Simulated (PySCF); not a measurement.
**PBE0 on Fr⁴⁷⁺ (francium, charge +47)**

Configuration: [Kr] 4d4, high-spin 5D determinant. Calculation: PySCF 2.14, in an even-tempered Gaussian basis (18 s from 5.9 bohr⁻², ratio 2.5; 14 p from 7.6 bohr⁻², ratio 2.5; 8 d from 7.6 bohr⁻², ratio 2.5; 4 f from 33 bohr⁻², ratio 2.7; 3 g from 49 bohr⁻², ratio 2.7); scalar relativity by spin-free X2C-1e.

```
Total energy                                                  : -22739.34 hartree
One-electron energy                                           : -27176.38 hartree
Hartree (Coulomb) energy                                      : 4781.62 hartree
Exchange-correlation energy                                   : -344.58 hartree
⟨S²⟩                                                          : 6.0001
⟨L²⟩                                                          : 6.001
Sum of ⟨r⟩                                                    : 7.229 bohr
Sum of ⟨r²⟩                                                   : 2.046 bohr²
Traceless quadrupole moment −½Σ⟨3z² − r²⟩ along its main axis : -0.0354 e·bohr²
Time after the integrals                                      : roughly 6 core-seconds
```

```tsv
shell	electrons	mean orbital energy (eV)	spread (eV)	rms radius, mean of both spins (bohr)
1s α	1	-103430.2	0	0.0166
1s β	1	-103430.1	0	0.0166
2s α	1	-20856.5	0	0.0672
2s β	1	-20849.4	0	0.0672
2p α	3	-18094.7	1.111	0.0625
2p β	3	-18088.2	2.896	0.0625
3s α	1	-6844.4	0	0.170
3s β	1	-6841.1	0	0.170
3p α	3	-6055.2	3.535	0.173
3p β	3	-6051.4	4.524	0.173
3d α	5	-5282.7	3.367	0.157
3d β	5	-5276.2	5.352	0.157
4s α	1	-3117.7	0	0.343
4s β	1	-3099.9	0	0.343
4p α	3	-2825.0	1.244	0.360
4p β	3	-2806.2	6.101	0.360
4d α	4	-2521.2	4.364	0.359
```

Spin-orbit coupling is strong in this species (close to jj coupling), so the high-spin LS determinant is a model state, not a physical level.

Densities and radii are taken from the X2C orbitals without a picture-change correction, which distorts them close to the nucleus.
